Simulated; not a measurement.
Results at the PBE0-D4/def2-TZVP geometry: HOMO energy (B3LYP/def2-TZVPP) -7.06 eV; HOMO energy (PBE0/def2-TZVPP) -7.30 eV; LUMO energy (ωB97M-V/def2-TZVPP) 1.73 eV.

Each molecule was computed in one conformer, which needn't be the lowest.

Q: Which molecule gave them?
A. `C[O][Ge]([OH])([SiH3])[Cl]`
B. `[F][GeH2][C](F)(F)F`
C. `O[Si](O)(O)[O][Ge]([Cl])([Cl])[O][Si](O)(O)O`
D. `C[O][GeH]([Cl])[S]C`

A: D. The others give `[F][GeH2][C](F)(F)F`: -9.35, -9.55, 1.37; `C[O][Ge]([OH])([SiH3])[Cl]`: -7.82, -8.06, 1.42; `O[Si](O)(O)[O][Ge]([Cl])([Cl])[O][Si](O)(O)O`: -8.58, -8.87, 0.84.

B3LYP here is the variant with VWN-RPA as its local correlation; programs differ in this.

Wall time of a run on species here: PBE0-D4/def2-TZVP vibrational analysis, 2.3 min. It ran on 4 threads of Arm Neoverse V1. Shared host; development build.
